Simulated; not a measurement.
Input file for Al(Me)2(OH)(OH2) (C2H9AlO2), SMILES O.[CH3][Al]([CH3])[OH] (of its parts, which are bonded in the computed structure), neutral, multiplicity 1, PBE-D3(BJ)/def2-SVP.

Input:
```yaml
crystal:
  periodic: [false, false, false]
  atoms:
    - {symbol: Al, position_ang: [0.19829802, -0.09691168, -0.13497669]}
    - {symbol: C, position_ang: [1.22531118, 1.54685052, -0.47085430]}
    - {symbol: H, position_ang: [1.95596489, 1.39699939, -1.28599938]}
    - {symbol: H, position_ang: [1.80906469, 1.87378291, 0.40864745]}
    - {symbol: H, position_ang: [0.58472446, 2.39227621, -0.77995109]}
    - {symbol: C, position_ang: [1.03709814, -1.72003274, 0.58401470]}
    - {symbol: H, position_ang: [1.70355671, -1.49324281, 1.43482219]}
    - {symbol: H, position_ang: [1.66023668, -2.22775962, -0.17435846]}
    - {symbol: H, position_ang: [0.29409234, -2.45674019, 0.93575541]}
    - {symbol: O, position_ang: [-1.25374036, -0.30316358, -1.13691805]}
    - {symbol: H, position_ang: [-1.45559205, -1.06274714, -1.68948854]}
    - {symbol: O, position_ang: [-1.19987904, 0.55421671, 1.18909877]}
    - {symbol: H, position_ang: [-1.86777236, 0.35420946, 0.48425969]}
    - {symbol: H, position_ang: [-1.20765055, 1.51374177, 1.32460175]}
basis:
  gaussian:
    orbitals: def2-SVP
hamiltonian:
  xc: pbe
  dispersion: d3bj
relax: {f_tol: 0.002, max_steps: 200}
```

It prints:

```
WARN dft: RAYON_NUM_THREADS=1 ignored (pool sized by the plan → 1); use --threads N
Functional definition: PBE
integrals: 0.06 GiB planned
1317 factors; their error is unknown
mean field: 0.35 GiB planned
mean field evaluation 1: about -12873.8243 eV, gradient 1.0e2 eV
mean field evaluation 2: about -12828.8725 eV, gradient 1.7e2 eV
mean field evaluation 4: about -12895.9341 eV, gradient 1.2e1 eV
mean field evaluation 8: about -12896.2123 eV, gradient 2.3e-1 eV
mean field evaluation 16: about -12896.1637 eV, gradient 2.2e-4 eV
mean field -12896.16366846 eV, -473.9252734823 hartree, gradient 5.9e-5 eV, S^2 0.000000; 0 other end points of the search recorded, 0 dependent functions left out
the calculation of the forces begins
reference -12896.16370736 eV, -473.9252749119 hartree; 25, 25 occupied and 94, 94 virtual orbitals, 1317 factors
relax step   1: F+E_penalty+E_count = -12896.41298354 eV  Δ(F+E_penalty+E_count) = +0.000e0 eV  max|allowed force component| = 4.057e-1 eV/Å  Δτ_max = 0.0000 Å  (27 SCF iters, accepted)
these checks for a lower state are left out or cut short: starts, cluster_reference, orbital_swaps, neighbouring_geometries, increment
integrals: 0.06 GiB planned
1317 factors; their error is unknown
mean field: 0.35 GiB planned
mean field -12896.17755143 eV, -473.9257836718 hartree, gradient 2.0e-5 eV, S^2 0.000000; 0 other end points of the search recorded, 0 dependent functions left out
the calculation of the forces begins
reference -12896.17759037 eV, -473.9257851028 hartree; 25, 25 occupied and 94, 94 virtual orbitals, 1317 factors
relax step   2: F+E_penalty+E_count = -12896.42626285 eV  Δ(F+E_penalty+E_count) = -1.328e-2 eV  max|allowed force component| = 2.325e-1 eV/Å  Δτ_max = 0.0137 Å  (30 SCF iters, accepted)
these checks for a lower state are left out or cut short: starts, cluster_reference, orbital_swaps, neighbouring_geometries, increment
integrals: 0.06 GiB planned
1317 factors; their error is unknown
mean field: 0.35 GiB planned
mean field evaluation 32: about -12896.1845 eV, gradient 2.1e-5 eV
mean field -12896.18450001 eV, -473.9260390274 hartree, gradient 2.1e-5 eV, S^2 0.000000; 0 other end points of the search recorded, 0 dependent functions left out
the calculation of the forces begins
reference -12896.18453896 eV, -473.9260404589 hartree; 25, 25 occupied and 94, 94 virtual orbitals, 1317 factors
relax step   3: F+E_penalty+E_count = -12896.43274196 eV  Δ(F+E_penalty+E_count) = -6.479e-3 eV  max|allowed force component| = 8.960e-2 eV/Å  Δτ_max = 0.0364 Å  (29 SCF iters, accepted)
these checks for a lower state are left out or cut short: starts, cluster_reference, orbital_swaps, neighbouring_geometries, increment
integrals: 0.06 GiB planned
1317 factors; their error is unknown
mean field: 0.35 GiB planned
mean field -12896.18712816 eV, -473.9261356105 hartree, gradient 2.1e-5 eV, S^2 0.000000; 0 other end points of the search recorded, 0 dependent functions left out
the calculation of the forces begins
reference -12896.18716709 eV, -473.9261370411 hartree; 25, 25 occupied and 94, 94 virtual orbitals, 1317 factors
relax step   4: F+E_penalty+E_count = -12896.43545950 eV  Δ(F+E_penalty+E_count) = -2.718e-3 eV  max|allowed force component| = 6.905e-2 eV/Å  Δτ_max = 0.0300 Å  (29 SCF iters, accepted)
these checks for a lower state are left out or cut short: starts, cluster_reference, orbital_swaps, neighbouring_geometries, increment
integrals: 0.06 GiB planned
1317 factors; their error is unknown
mean field: 0.35 GiB planned
mean field -12896.18796883 eV, -473.9261665043 hartree, gradient 2.1e-5 eV, S^2 0.000000; 0 other end points of the search recorded, 0 dependent functions left out
the calculation of the forces begins
reference -12896.18800776 eV, -473.9261679348 hartree; 25, 25 occupied and 94, 94 virtual orbitals, 1317 factors
relax step   5: F+E_penalty+E_count = -12896.43669250 eV  Δ(F+E_penalty+E_count) = -1.233e-3 eV  max|allowed force component| = 6.511e-2 eV/Å  Δτ_max = 0.0388 Å  (30 SCF iters, accepted)
these checks for a lower state are left out or cut short: starts, cluster_reference, orbital_swaps, neighbouring_geometries, increment
integrals: 0.06 GiB planned
1317 factors; their error is unknown
mean field: 0.35 GiB planned
mean field -12896.18836079 eV, -473.9261809086 hartree, gradient 2.0e-5 eV, S^2 0.000000; 0 other end points of the search recorded, 0 dependent functions left out
the calculation of the forces begins
reference -12896.18839969 eV, -473.9261823380 hartree; 25, 25 occupied and 94, 94 virtual orbitals, 1317 factors
relax step   6: F+E_penalty+E_count = -12896.43721949 eV  Δ(F+E_penalty+E_count) = -5.270e-4 eV  max|allowed force component| = 3.565e-2 eV/Å  Δτ_max = 0.0121 Å  (30 SCF iters, accepted)
these checks for a lower state are left out or cut short: starts, cluster_reference, orbital_swaps, neighbouring_geometries, increment
integrals: 0.06 GiB planned
1317 factors; their error is unknown
mean field: 0.35 GiB planned
mean field -12896.18852212 eV, -473.9261868372 hartree, gradient 1.1e-5 eV, S^2 0.000000; 0 other end points of the search recorded, 0 dependent functions left out
the calculation of the forces begins
reference -12896.18856102 eV, -473.9261882670 hartree; 25, 25 occupied and 94, 94 virtual orbitals, 1317 factors
relax step   7: F+E_penalty+E_count = -12896.43737079 eV  Δ(F+E_penalty+E_count) = -1.513e-4 eV  max|allowed force component| = 1.557e-2 eV/Å  Δτ_max = 0.0037 Å  (24 SCF iters, accepted)
these checks for a lower state are left out or cut short: starts, cluster_reference, orbital_swaps, neighbouring_geometries, increment
integrals: 0.06 GiB planned
1317 factors; their error is unknown
mean field: 0.35 GiB planned
mean field evaluation 64: about -12896.1887 eV, gradient 6.2e-4 eV
mean field -12896.18865340 eV, -473.9261916617 hartree, gradient 2.1e-5 eV, S^2 0.000000; 0 other end points of the search recorded, 0 dependent functions left out
the calculation of the forces begins
reference -12896.18869232 eV, -473.9261930921 hartree; 25, 25 occupied and 94, 94 virtual orbitals, 1317 factors
relax step   8: F+E_penalty+E_count = -12896.43748743 eV  Δ(F+E_penalty+E_count) = -1.166e-4 eV  max|allowed force component| = 1.937e-2 eV/Å  Δτ_max = 0.0105 Å  (30 SCF iters, accepted)
these checks for a lower state are left out or cut short: starts, cluster_reference, orbital_swaps, neighbouring_geometries, increment
integrals: 0.06 GiB planned
1317 factors; their error is unknown
mean field: 0.35 GiB planned
mean field -12896.18864681 eV, -473.9261914195 hartree, gradient 2.1e-5 eV, S^2 0.000000; 0 other end points of the search recorded, 0 dependent functions left out
the calculation of the forces begins
reference -12896.18868573 eV, -473.9261928500 hartree; 25, 25 occupied and 94, 94 virtual orbitals, 1317 factors
relax step   9: F+E_penalty+E_count = -12896.43747327 eV  Δ(F+E_penalty+E_count) = +1.415e-5 eV  max|allowed force component| = 5.566e-2 eV/Å  Δτ_max = 0.0071 Å  (31 SCF iters, rejected (line search))
these checks for a lower state are left out or cut short: starts, cluster_reference, orbital_swaps, neighbouring_geometries, increment
integrals: 0.06 GiB planned
1317 factors; their error is unknown
mean field: 0.35 GiB planned
mean field -12896.18868684 eV, -473.9261928907 hartree, gradient 2.5e-5 eV, S^2 0.000000; 0 other end points of the search recorded, 0 dependent functions left out
the calculation of the forces begins
reference -12896.18872577 eV, -473.9261943212 hartree; 25, 25 occupied and 94, 94 virtual orbitals, 1317 factors
relax step  10: F+E_penalty+E_count = -12896.43752199 eV  Δ(F+E_penalty+E_count) = -3.456e-5 eV  max|allowed force component| = 3.997e-3 eV/Å  Δτ_max = 0.0035 Å  (23 SCF iters, accepted)
these checks for a lower state are left out or cut short: starts, cluster_reference, orbital_swaps, neighbouring_geometries, increment
integrals: 0.06 GiB planned
1317 factors; their error is unknown
mean field: 0.35 GiB planned
mean field -12896.18869497 eV, -473.9261931895 hartree, gradient 1.6e-5 eV, S^2 0.000000; 0 other end points of the search recorded, 0 dependent functions left out
the calculation of the forces begins
reference -12896.18873390 eV, -473.9261946201 hartree; 25, 25 occupied and 94, 94 virtual orbitals, 1317 factors
relax step  11: F+E_penalty+E_count = -12896.43753909 eV  Δ(F+E_penalty+E_count) = -1.710e-5 eV  max|allowed force component| = 6.108e-3 eV/Å  Δτ_max = 0.0056 Å  (24 SCF iters, accepted)
these checks for a lower state are left out or cut short: starts, cluster_reference, orbital_swaps, neighbouring_geometries, increment
integrals: 0.06 GiB planned
1317 factors; their error is unknown
mean field: 0.35 GiB planned
mean field -12896.18868387 eV, -473.9261927815 hartree, gradient 8.5e-6 eV, S^2 0.000000; 0 other end points of the search recorded, 0 dependent functions left out
the calculation of the forces begins
reference -12896.18872280 eV, -473.9261942122 hartree; 25, 25 occupied and 94, 94 virtual orbitals, 1317 factors
relax step  12: F+E_penalty+E_count = -12896.43754190 eV  Δ(F+E_penalty+E_count) = -2.807e-6 eV  max|allowed force component| = 2.217e-3 eV/Å  Δτ_max = 0.0016 Å  (23 SCF iters, accepted)
these checks for a lower state are left out or cut short: starts, cluster_reference, orbital_swaps, neighbouring_geometries, increment
integrals: 0.06 GiB planned
1317 factors; their error is unknown
mean field: 0.35 GiB planned
mean field evaluation 96: about -12896.1887 eV, gradient 1.7e-5 eV
mean field -12896.18867136 eV, -473.9261923220 hartree, gradient 1.7e-5 eV, S^2 0.000000; 0 other end points of the search recorded, 0 dependent functions left out
the calculation of the forces begins
reference -12896.18871030 eV, -473.9261937527 hartree; 25, 25 occupied and 94, 94 virtual orbitals, 1317 factors
relax step  13: F+E_penalty+E_count = -12896.43754387 eV  Δ(F+E_penalty+E_count) = -1.975e-6 eV  max|allowed force component| = 1.197e-3 eV/Å  Δτ_max = 0.0016 Å  (22 SCF iters, accepted)
integrals: 0.06 GiB planned
1317 factors; their error is unknown
mean field: 0.35 GiB planned
mean field -12896.18867136 eV, -473.9261923220 hartree, gradient 1.7e-5 eV, S^2 0.000000; 1 other end points of the search recorded, 0 dependent functions left out
the calculation of the forces begins
reference -12896.18871030 eV, -473.9261937527 hartree; 25, 25 occupied and 94, 94 virtual orbitals, 1317 factors
Total energy: -12896.43758280 eV, -473.9353396486 hartree
Atom 0 at     0.219143    -0.081523    -0.114446 Å, force     0.000243    -0.000200     0.000001 eV/Å
Atom 1 at     1.238163     1.569471    -0.464205 Å, force    -0.000049    -0.000143    -0.000009 eV/Å
Atom 2 at     1.977585     1.411235    -1.279138 Å, force    -0.000093     0.000104     0.000075 eV/Å
Atom 3 at     1.819367     1.913829     0.418532 Å, force    -0.000068     0.000060     0.000046 eV/Å
Atom 4 at     0.589827     2.411031    -0.790763 Å, force     0.000107    -0.000131    -0.000062 eV/Å
Atom 5 at     1.036617    -1.733773     0.577827 Å, force     0.000206     0.000160     0.000128 eV/Å
Atom 6 at     1.718187    -1.525421     1.430214 Å, force     0.000204    -0.000149    -0.000495 eV/Å
Atom 7 at     1.648078    -2.246667    -0.196035 Å, force     0.000072    -0.000053     0.000210 eV/Å
Atom 8 at     0.279998    -2.465464     0.932179 Å, force    -0.000240     0.000239    -0.000061 eV/Å
Atom 9 at    -1.258464    -0.261233    -1.131877 Å, force     0.000475    -0.001197    -0.000244 eV/Å
Atom 10 at    -1.501790    -1.089799    -1.573358 Å, force    -0.000144     0.001001     0.000154 eV/Å
Atom 11 at    -1.221903     0.541341     1.195513 Å, force    -0.000345    -0.000482    -0.000216 eV/Å
Atom 12 at    -1.813197     0.314265     0.400372 Å, force    -0.000350     0.000254     0.000458 eV/Å
Atom 13 at    -1.247899     1.514188     1.283837 Å, force    -0.000018     0.000537     0.000016 eV/Å
Dipole moment:    -0.327177     0.124339     0.107697 e Å
```

The run converged.
